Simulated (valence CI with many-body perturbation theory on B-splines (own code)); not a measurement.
## Which ion has this spectrum?

A relativistic CI+MBPT calculation for an atom or ion with 32 electrons gives these levels (Ry):

```
J  Parity       E     g
0    even    0.00      
1    even   50.18  1.49
2    even   50.67  1.16
2     odd   64.31  1.50
1     odd   66.00  1.12
2     odd   70.11  0.75
1     odd   72.52  0.84
2     odd   80.88  1.28
3     odd   81.05  1.10
1    even   84.39  0.47
2    even   84.91  1.11
3    even   94.85  1.33
2    even   95.84  1.04
2    even  101.18  1.29
```

The energies are calculated, and their last digits are not significant.

Problem. Which is it?
A. Rf72+
B. Mt77+
C. Sg74+
D. Lr71+

Solution. C. Sg74+, ground level (4s^2 4p1/2^2) J=0.

Time and hardware: the calculation behind this took 2.6 min on one thread of Arm Neoverse V1. The host was shared with other jobs, which can slow a run.
